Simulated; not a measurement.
Spin polarisation of the 7p2 shell in Fl. Start: [Rn] 5f14 6d10 7s2 7p(up 1, down 1); electrons of 7p are moved from spin down to spin up, other shells keep equal spins. Calculated with a radial shooting solver on a logarithmic mesh with Libxc functionals: scalar-relativistic Kohn-Sham, r2SCAN, spin-polarised, spherical densities, finite nucleus; meta-GGA in the generalised Kohn-Sham scheme; Fermi nuclear charge, rms radius of each element as measured or else 0.836 A^(1/3) + 0.57 fm.

moment (Bohr magnetons)  E - E(0) (eV)  e(7p up) (eV)  e(7p down) (eV)  7s down minus up (eV)
0                                0.000         -3.190           -3.190                 0.000
0.5                             -0.056         -3.401           -2.950                  0.257
1                               -0.228         -3.592           -2.662                  0.511
1.5                             -0.521         -3.747           -2.328                  0.756

At moment 1.5 the spin-polarisation energy is -0.521 eV and the 7p exchange splitting 1.418 eV, that is 0.945 eV per Bohr magneton; E = -I m^2/4 would give I = 0.926 eV.

Run times: 5 timed runs behind this took 0.25 to 0.27 s of wall time each (median 0.25 s), on one thread (processor not recorded).
